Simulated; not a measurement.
## Worked example: C4H9Br + BH2(NH2) → C4H11N + BH2Br

Species: C4H9Br (2-bromo-2-methylpropane) `CC(C)(C)Br`, singlet; BH2(NH2), singlet; C4H11N `CC(C)(C)N`, singlet; BH2Br `BBr`, singlet. The partners trade Br for NH2: C–Br and B–NH2 bonds give way to C–NH2 and B–Br.

Shapes, held fixed at every level: PBE0-D4/def2-TZVP. Flexible molecules stand in one conformer, not always the lowest. Programs: an electronic-structure code. The zero-point and thermal change to 298 K, harmonic and unscaled (PBE0-D4/def2-TZVP), is -2.3 kJ/mol.

At CCSD(T)/def2-TZVPP; 1 Eh = 2625.50 kJ/mol:

```
 species   energy (Eh)
  C4H9Br  -2730.275173
BH2(NH2)    -81.891559
  C4H11N   -213.432932
   BH2Br  -2598.702326
```

Work out ΔH(298 K) of the reaction at this level.


1. Products less reactants: (-213.432932) + (-2598.702326) − [(-2730.275173) + (-81.891559)] = 0.031474 Eh = +82.6 kJ/mol.
2. With the thermal change: +82.6 + (-2.3) = +80.3 kJ/mol.

Other levels give +68.3 (HF/def2-SVP) to +90.0 kJ/mol (SPW92/def2-TZVPP). No measured value is set beside it here. Relativity is left out for Br unless named. Correlated rows may include outer-core shells of Br, which these sets cover unevenly.

Cost: 24 timed runs behind this (inputs of 4 to 16 atoms) needed 0.35 s to 10 min of wall time each (median 4.5 s), on 2 to 4 threads of AMD EPYC 7R13 (where recorded), plus one NVIDIA H100 GPU for 6 of the runs. Some hosts and some GPUs were shared with other jobs. The program was a development build.
